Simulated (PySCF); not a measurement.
Intended: H$_{3}$F$_{2}$GaO$_{2}$ (SMILES O.[OH][Ga]([F])[F]), singlet, at a GFN2-xTB geometry (such geometries of metal compounds can be far from the true shape), PBE0/6-31G (PySCF).

PySCF was given this input:
```python
from pyscf import gto, scf, dft

mol = gto.M(
    atom='''
Ga    0.15785241   -0.07212085   -0.14901884
F     0.91165711    1.47513746    0.15826264
F     0.96911838   -1.44784761    0.52087633
O    -0.90897105   -0.21854122   -1.50774490
H    -0.70621415   -0.83182180   -2.21082824
O    -1.34262339    0.35554011    1.25611926
H    -2.07383766    0.77403465    0.78214655
H    -1.02759679    0.95193374    1.94902020
''',
    basis='6-31g',
    verbose=4,
)

mf = dft.RKS(mol)
mf = mf.define_xc_('0.25*HF + 0.75*PBE, PBE', xctype='GGA')
mf.kernel()
```

It wrote (shortened):

```
PySCF version 2.14.0

[INPUT] verbose = 4
[INPUT] num. atoms = 8
[INPUT] num. electrons = 68
[INPUT] charge = 0
[INPUT] spin (= nelec alpha-beta = 2S) = 0
[INPUT] symmetry False subgroup None
[INPUT] Mole.unit = angstrom
[INPUT] Symbol           X                Y                Z      unit          X                Y                Z       unit  Magmom
[INPUT]  1 Ga     0.157852410000  -0.072120850000  -0.149018840000 AA    0.298297823003  -0.136288654371  -0.281604795000 Bohr   0.0
[INPUT]  2 F      0.911657110000   1.475137460000   0.158262640000 AA    1.722782257412   2.787605795487   0.299073045351 Bohr   0.0
[INPUT]  3 F      0.969118380000  -1.447847610000   0.520876330000 AA    1.831368320482  -2.736035453006   0.984313608469 Bohr   0.0
[INPUT]  4 O     -0.908971050000  -0.218541220000  -1.507744900000 AA   -1.717706339658  -0.412983052728  -2.849224926710 Bohr   0.0
[INPUT]  5 H     -0.706214150000  -0.831821800000  -2.210828240000 AA   -1.334551328793  -1.571915386443  -4.177859882054 Bohr   0.0
[INPUT]  6 O     -1.342623390000   0.355540110000   1.256119260000 AA   -2.537190495535   0.671873434198   2.373721381191 Bohr   0.0
[INPUT]  7 H     -2.073837660000   0.774034650000   0.782146550000 AA   -3.918985204209   1.462713499424   1.478042768773 Bohr   0.0
[INPUT]  8 H     -1.027596790000   0.951933740000   1.949020200000 AA   -1.941876499582   1.798894057333   3.683114389245 Bohr   0.0

nuclear repulsion = 432.035777307018
number of shells = 37
number of NR pGTOs = 190
number of NR cGTOs = 69
basis = 6-31g
ecp = {}

******** <class 'pyscf.dft.rks.RKS'> ********
method = RKS
initial guess = minao
damping factor = 0
level_shift factor = 0
DIIS = <class 'pyscf.scf.diis.CDIIS'>
diis_start_cycle = 1
diis_space = 8
diis_damp = 0
SCF conv_tol = 1e-09
SCF conv_tol_grad = None
SCF max_cycles = 50
direct_scf = True
direct_scf_tol = 1e-13
XC library pyscf.dft.libxc version 7.1.2
    S. Lehtola, C. Steigemann, M. J. T. Oliveira, and M. A. L. Marques,  SoftwareX 7, 1–5 (2018)
XC functionals = LDA,VWN
    P. A. M. Dirac,  Math. Proc. Cambridge Philos. Soc. 26, 376 (1930)
    F. Bloch,  Z. Phys. 57, 545 (1929)
    S. H. Vosko, L. Wilk, and M. Nusair,  Can. J. Phys. 58, 1200 (1980)
radial grids:
    Treutler-Ahlrichs [JCP 102, 346 (1995); DOI:10.1063/1.469408] (M4) radial grids

becke partition: Becke, JCP 88, 2547 (1988); DOI:10.1063/1.454033
pruning grids: <function nwchem_prune>
grids dens level: 3
symmetrized grids: False
atomic radii adjust function: <function treutler_atomic_radii_adjust>
small_rho_cutoff = 0
Set gradient conv threshold to 3.16228e-05
Initial guess from minao.
tot grids = 107016
init E= -2248.038292383
  HOMO = -0.18797034271322  LUMO = -0.0103988032814444  gap/eV = 4.83197
cycle= 1 E= -2247.96715517261  delta_E= 0.0711  |g|= 1.57  |ddm|= 2.99
  HOMO = -0.0740498854159872  LUMO = -0.00435040630339856  gap/eV = 1.89662
cycle= 2 E= -2247.46554329321  delta_E= 0.502  |g|= 2.46  |ddm|= 2.47
  HOMO = -0.194047818359864  LUMO = -0.0163798058744051  gap/eV = 4.83459
cycle= 3 E= -2248.14600170838  delta_E= -0.68  |g|= 0.58  |ddm|= 1.91
  HOMO = -0.16077311684832  LUMO = -0.00777505370754028  gap/eV = 4.16329
cycle= 4 E= -2248.20718935179  delta_E= -0.0612  |g|= 0.109  |ddm|= 0.472
  HOMO = -0.165556477731786  LUMO = -0.00640483081584575  gap/eV = 4.33074
cycle= 5 E= -2248.20755216262  delta_E= -0.000363  |g|= 0.0975  |ddm|= 0.126
  HOMO = -0.163258203698517  LUMO = -0.00691783367365151  gap/eV = 4.25424
cycle= 6 E= -2248.20909788578  delta_E= -0.00155  |g|= 0.0195  |ddm|= 0.0904
  HOMO = -0.164104887400057  LUMO = -0.0070458232903321  gap/eV = 4.27379
cycle= 7 E= -2248.2091729034  delta_E= -7.5e-05  |g|= 0.00763  |ddm|= 0.0183
  HOMO = -0.164619620920873  LUMO = -0.00697752034082022  gap/eV = 4.28966
cycle= 8 E= -2248.20918443385  delta_E= -1.15e-05  |g|= 0.00142  |ddm|= 0.00711
  HOMO = -0.16463423541262  LUMO = -0.00699627336523223  gap/eV = 4.28955
cycle= 9 E= -2248.20918465527  delta_E= -2.21e-07  |g|= 0.000941  |ddm|= 0.00174
  HOMO = -0.164675126537418  LUMO = -0.00701982073343199  gap/eV = 4.29002
cycle= 10 E= -2248.20918481332  delta_E= -1.58e-07  |g|= 7.92e-05  |ddm|= 0.000836
  HOMO = -0.164670407064491  LUMO = -0.00701495807659214  gap/eV = 4.29002
cycle= 11 E= -2248.2091848149  delta_E= -1.59e-09  |g|= 7.61e-06  |ddm|= 0.000127
  HOMO = -0.164671063484152  LUMO = -0.0070149947199214  gap/eV = 4.29004
cycle= 12 E= -2248.2091848149  delta_E=    0  |g|= 1.3e-06  |ddm|= 9.91e-06
  HOMO = -0.164671045959882  LUMO = -0.0070150269557514  gap/eV = 4.29004
Extra cycle  E= -2248.20918481491  delta_E= -4.09e-12  |g|= 2.02e-06  |ddm|= 2.4e-06
converged SCF energy = -2248.20918481491
```

Task: Find the mistake and give the fix.

Result: The hybrid was given through define_xc_ with an HF term. The run ends without an error, but the exact-exchange term is dropped: -2248.20918 Eh against -2275.91008 Eh for the correct input. Mend: mf.xc = 'pbe0'.
```diff
 mf = dft.RKS(mol)
-mf = mf.define_xc_('0.25*HF + 0.75*PBE, PBE', xctype='GGA')
+mf.xc = 'pbe0'
 mf.kernel()
```
